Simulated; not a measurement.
Nd II, 59 electrons, occupied as [Xe] 4f4 6s1.

All-electron calculation, Dirac Kohn-Sham, PW91, spin-unpolarised, spherical densities, point nucleus; open shells fill j = l - 1/2 first. Program: a radial shooting solver on a logarithmic mesh with Libxc functionals.

Energy parts (hartree):
| part | energy |
|---|---|
| total | -9630.8846 |
| kinetic | 10387.3057 |
| electron-nucleus | -23519.2872 |
| Hartree | 3725.2900 |
| exchange-correlation | -224.1931 |

Orbitals (lengths in bohr, moments of r in powers of bohr; r(max) is where P^2 peaks):
[
 {"orbital": "1s1/2", "occ.": "2", "eigenvalue (hartree)": "-1593.943", "r(max)": "0.01509", "small-component weight": "4.95e-02"},
 {"orbital": "2s1/2", "occ.": "2", "eigenvalue (hartree)": "-257.8683", "r(max)": "0.08565", "small-component weight": "1.08e-02"},
 {"orbital": "2p1/2", "occ.": "2", "eigenvalue (hartree)": "-243.9733", "r(max)": "0.06507", "small-component weight": "1.09e-02"},
 {"orbital": "2p3/2", "occ.": "4", "eigenvalue (hartree)": "-224.8538", "r(max)": "0.07052", "small-component weight": "1.02e-02"},
 {"orbital": "3s1/2", "occ.": "2", "eigenvalue (hartree)": "-56.10286", "r(max)": "0.2439", "small-component weight": "3.35e-03"},
 {"orbital": "3p1/2", "occ.": "2", "eigenvalue (hartree)": "-50.16991", "r(max)": "0.2308", "small-component weight": "3.30e-03"},
 {"orbital": "3p3/2", "occ.": "4", "eigenvalue (hartree)": "-46.35350", "r(max)": "0.2425", "small-component weight": "3.10e-03"},
 {"orbital": "3d3/2", "occ.": "4", "eigenvalue (hartree)": "-36.02130", "r(max)": "0.1941", "small-component weight": "2.98e-03"},
 {"orbital": "3d5/2", "occ.": "6", "eigenvalue (hartree)": "-35.19633", "r(max)": "0.1974", "small-component weight": "2.93e-03"},
 {"orbital": "4s1/2", "occ.": "2", "eigenvalue (hartree)": "-11.32331", "r(max)": "0.5655", "small-component weight": "1.04e-03"},
 {"orbital": "4p1/2", "occ.": "2", "eigenvalue (hartree)": "-9.08493", "r(max)": "0.5730", "small-component weight": "9.74e-04"},
 {"orbital": "4p3/2", "occ.": "4", "eigenvalue (hartree)": "-8.25718", "r(max)": "0.5980", "small-component weight": "9.08e-04"},
 {"orbital": "4d3/2", "occ.": "4", "eigenvalue (hartree)": "-4.57957", "r(max)": "0.6141", "small-component weight": "7.55e-04"},
 {"orbital": "4d5/2", "occ.": "6", "eigenvalue (hartree)": "-4.43343", "r(max)": "0.6223", "small-component weight": "7.37e-04"},
 {"orbital": "5s1/2", "occ.": "2", "eigenvalue (hartree)": "-1.70415", "r(max)": "1.321", "small-component weight": "2.20e-04"},
 {"orbital": "5p1/2", "occ.": "2", "eigenvalue (hartree)": "-1.10833", "r(max)": "1.449", "small-component weight": "1.72e-04"},
 {"orbital": "5p3/2", "occ.": "4", "eigenvalue (hartree)": "-0.99691", "r(max)": "1.523", "small-component weight": "1.56e-04"},
 {"orbital": "6s1/2", "occ.": "1", "eigenvalue (hartree)": "-0.30167", "r(max)": "3.541", "small-component weight": "3.11e-05"},
 {"orbital": "4f5/2", "occ.": "4", "eigenvalue (hartree)": "-0.28682", "r(max)": "0.6605", "small-component weight": "3.71e-04"},
 {"orbital": "5d3/2", "occ.": "0", "eigenvalue (hartree)": "-0.27418", "r(max)": "2.143", "small-component weight": "6.04e-05"},
 {"orbital": "4f7/2", "occ.": "0", "eigenvalue (hartree)": "-0.27199", "r(max)": "0.6658", "small-component weight": "3.63e-04"},
 {"orbital": "5d5/2", "occ.": "0", "eigenvalue (hartree)": "-0.26645", "r(max)": "2.187", "small-component weight": "5.77e-05"},
 {"orbital": "6p1/2", "occ.": "0", "eigenvalue (hartree)": "-0.20042", "r(max)": "4.338", "small-component weight": "2.01e-05"},
 {"orbital": "6p3/2", "occ.": "0", "eigenvalue (hartree)": "-0.18993", "r(max)": "4.540", "small-component weight": "1.87e-05"}
]

The highest occupied level is 4f5/2 at -7.805 eV. For comparison, the ionisation energy in NIST's Atomic Spectra Database is 10.78 eV (semi-empirical). In exact Kohn-Sham theory the highest level is minus the ionisation energy, but local and semilocal functionals leave it too shallow, through self-interaction and a potential that decays too fast; potentials with the right tail come closer. The density falls to 0.001 e/bohr^3 at r = 4.59 bohr. Summed over all electrons, <r^2> = 60.95 bohr^2, which gives a Langevin (diamagnetic) susceptibility term of -48.3 x 10^-6 cm^3/mol.

Beside tabulated values, note that spin-unpolarised runs miss the spin-polarisation part of the exchange energy of open shells.

Time and hardware: the run behind this took 0.17 s of wall time on one thread (processor not recorded).
